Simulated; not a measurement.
`C[N](C)[Zn][Cl]` + H₂S → `[SH][Zn][Cl]` + `CNC` at 600 K and 1 bar (ligand exchange at a Zn–N bond).

Computed with an electronic-structure code on PBE0-D4/def2-TZVP structures; ΔE is electronic, products minus reactants. CBS: MP2 limit from def2 TZ/QZ plus the TZ coupled-cluster correction, frozen cores. This one scheme is used for every species. Scalar relativity is left out up to krypton. One conformer a species, not always the lowest.

```
          species  CCSD(T)/CBS energy (Eh)  H − E (kJ/mol)  S (J/(mol·K))
`C[N](C)[Zn][Cl]`              -2372.62212           278.4          456.8
              H₂S               -398.97279            60.8          230.9
   `[SH][Zn][Cl]`              -2636.62673            63.0          354.9
            `CNC`               -135.00321           284.6          333.5
```

H − E and S are ideal-gas, rigid-rotor, harmonic terms from PBE0-D4/def2-TZVP, for one conformer and one mirror image of each species. 1 Eh = 2625.50 kJ/mol, R = 8.31446 J/(mol·K).

**Question.** By hand: ΔE, ΔH, ΔS and ΔG.

**Answer.** ΔE = (-2636.62673) + (-135.00321) − (-2372.62212) − (-398.97279) = -0.03503 Eh = -92.0 kJ/mol. Δ(H − E) = 63.0 + 284.6 − 278.4 − 60.8 = 8.4, so ΔH = -83.6 kJ/mol. ΔS = 354.9 + 333.5 − 456.8 − 230.9 = 0.7 J/(mol·K). ΔG = -83.6 − 600 × (0.7)/1000 = -84.0 kJ/mol.

**Question.** By hand: the equilibrium constant, and the temperature at which ΔG would vanish if ΔH and ΔS stayed fixed.

**Answer.** log₁₀ K = −ΔG/(RT ln 10) = 7.3. ΔH and −TΔS have one sign here, so there is no such temperature. One of them is within its doubt of zero, so this could turn.

The number of gas molecules stays the same, so ΔS is small and ΔH decides. A doubt of 5 kJ/mol in ΔE shifts log₁₀ K by 0.4 here. Other conformers and mirror images would add mixing entropy, several J/(mol·K) or more a flexible species. Modes under 60 cm⁻¹, often nearly free rotors, make the harmonic entropy too high. These are equilibria of isolated gas molecules and say nothing of rates. Largest T1 diagnostic: 0.014 (customary marks: 0.02 for closed shells, 0.045 for open ones).

Wall-clock times of runs on species here (3 to 11 atoms): PBE0-D4/def2-TZVP relaxation (4 runs), 0.6 to 30 s each; PBE0-D4/def2-TZVP vibrational analysis (4 runs), 2.9 s to 1.9 min each. They ran on 2 to 8 threads of Arm Neoverse V2 (where recorded). Some hosts were shared, and the program was a development build.
